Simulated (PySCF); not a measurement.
Screening by computed properties: pick the candidate that meets the target.

Species are written as SMILES; each is one conformer at its optimised geometry, gas phase, non-relativistic unless stated; the electronic structure was computed with PySCF and density fitting.

The conformers computed, where there is a choice (atom-mapped SMILES and torsion angles):
- `[CH3:1][O:2][c:3]1[o:4][cH:5][cH:6][p:7]1`: C1–O2–C3–O4 179°
- `[CH3:1][O:2][c:3]1[cH:4][o:5][cH:6][p:7]1`: C1–O2–C3–C4 180°
- `[CH3:1][SiH2:2][O:3][SiH2:4][CH2:5][F:6]`: C1–Si2–O3–Si4 59°, Si2–O3–Si4–C5 -162°, O3–Si4–C5–F6 180°
- `[CH3:1][CH2:2][C@@H:3]([CH2:4][F:5])[C:6](=[O:7])[Cl:8]`: C1–C2–C3–C4 172°, C2–C3–C4–F5 -67°, C2–C3–C6–O7 114°

Question: Wanted: HOMO energy between -10.4 eV and -8.2 eV (wB97X-D/def2-SVPD) and dipole moment below 2.2 D (wB97X-D/def2-SVPD), at GFN2-xTB geometries. Which candidate meets both?
A. `COC1=COC=P1`
B. `C[SiH2]O[SiH2]CF`
C. `COc1occp1`
D. `ClC([C@@H](CC)CF)=O`
E. `c1(C#C)csc2cc[nH]c21`

Answer: A. Computed values:
```csv
species,HOMO energy,dipole moment
ClC([C@@H](CC)CF)=O,-10.59 eV,1.54 D
C[SiH2]O[SiH2]CF,-10.15 eV,2.29 D
COC1=COC=P1,-8.38 eV,0.58 D
COc1occp1,-7.98 eV,0.29 D
c1(C#C)csc2cc[nH]c21,-7.69 eV,2.11 D
```

Run times: 5 timed runs behind this (TDDFT wB97X-D/def2-SVPD; inputs of 12 to 16 atoms) took 64 s to 3 min of wall time each (median 71 s), on one thread of Arm Neoverse V2 or Intel Xeon at 2.5 GHz (where recorded). Some hosts were shared, so the times are rough.
